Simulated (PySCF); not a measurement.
C4H4Se. Atoms are numbered in the order given.

```xyz
9

C      0.0000    -0.7148    -1.6789
C      0.0000     0.7148    -1.6789
C      0.0000     1.2888    -0.4333
Se     0.0000     0.0000     0.9093
C      0.0000    -1.2888    -0.4333
H      0.0000    -1.3095    -2.5964
H      0.0000     1.3095    -2.5964
H      0.0000     2.3513    -0.1881
H      0.0000    -2.3513    -0.1881
```

Geometry: r2SCAN-D4/def2-SVP.

These are PBE/def2-TZVP run with PySCF values and carry that method's errors.

ESP charges are fitted to the potential on shells at 1.4 to 2.0 van der Waals radii. Atomic charges (e):

```json
[
 {"atom": "C1", "ESP fit": "-0.17", "meta-Löwdin": "-0.15", "Löwdin": "-0.21", "IAO": "-0.18", "Mulliken": "-0.14"},
 {"atom": "C2", "ESP fit": "-0.17", "meta-Löwdin": "-0.15", "Löwdin": "-0.21", "IAO": "-0.18", "Mulliken": "-0.14"},
 {"atom": "C3", "ESP fit": "-0.25", "meta-Löwdin": "-0.29", "Löwdin": "-0.38", "IAO": "-0.35", "Mulliken": "-0.21"},
 {"atom": "Se4", "ESP fit": "0.10", "meta-Löwdin": "0.34", "Löwdin": "0.63", "IAO": "0.39", "Mulliken": "0.20"},
 {"atom": "C5", "ESP fit": "-0.25", "meta-Löwdin": "-0.29", "Löwdin": "-0.38", "IAO": "-0.35", "Mulliken": "-0.21"},
 {"atom": "H6", "ESP fit": "0.16", "meta-Löwdin": "0.13", "Löwdin": "0.14", "IAO": "0.16", "Mulliken": "0.11"},
 {"atom": "H7", "ESP fit": "0.16", "meta-Löwdin": "0.13", "Löwdin": "0.14", "IAO": "0.16", "Mulliken": "0.11"},
 {"atom": "H8", "ESP fit": "0.20", "meta-Löwdin": "0.14", "Löwdin": "0.13", "IAO": "0.17", "Mulliken": "0.13"},
 {"atom": "H9", "ESP fit": "0.20", "meta-Löwdin": "0.14", "Löwdin": "0.13", "IAO": "0.17", "Mulliken": "0.13"}
]
```

Task: Give the Mayer and Wiberg (Löwdin basis) orders of the bonds. (Estimate from the structure and the level; the computed values follow.)

Result: 
```csv
bond,Mayer,Wiberg
C1–C2,1.28,1.44
C2–C3,1.66,1.82
C3–Se4,1.23,1.54
C1–C5,1.66,1.82
Se4–C5,1.23,1.54
C1–H6,0.94,0.83
C2–H7,0.94,0.83
C3–H8,0.93,0.87
C5–H9,0.93,0.87
```
